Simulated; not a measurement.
C₂H₅ClOSSi (`OC[Si]1(Cl)CS1`), relaxed with RKS PBE-D4/def2-SVP from a rough embedded geometry. The force threshold is 0.03 eV/Å; the program also tests the step.

Charge 0, multiplicity 1.

Start:

```xyz
11

O    -1.510    0.466   -1.484
C    -0.821   -0.751   -0.933
Si    0.221   -0.611    0.606
Cl    1.293   -2.158    1.085
C     0.644    0.982    1.366
S     1.743    0.961    0.044
H    -0.759    1.061   -1.768
H    -1.607   -1.429   -0.748
H    -0.207   -1.176   -1.796
H    -0.104    1.747    1.309
H     1.107    0.907    2.320
```

Question: By how much does the energy fall, and how many steps does the optimiser take? (An estimate is asked.)

Answer: The calculation gave: 127.03 kJ/mol, in 6 steps.

Question: Which bonds change most? (Estimate.)

Answer: The calculation gave: C5–S6 from 1.720 to 1.913 Å; Si3–S6 from 2.260 to 2.122 Å; Si3–Cl4 from 1.943 to 2.074 Å; O1–C2 from 1.504 to 1.413 Å.

Question: Give the relaxed structure. (Best estimate.)

Answer: the program gave:
```xyz
11

O    -1.282    0.520   -1.385
C    -0.842   -0.763   -0.989
Si    0.510   -0.549    0.328
Cl    1.317   -2.317    1.052
C     0.506    0.975    1.374
S     1.744    1.129   -0.077
H    -0.473    1.047   -1.569
H    -1.707   -1.316   -0.563
H    -0.447   -1.393   -1.827
H    -0.332    1.690    1.297
H     1.007    0.977    2.358
```
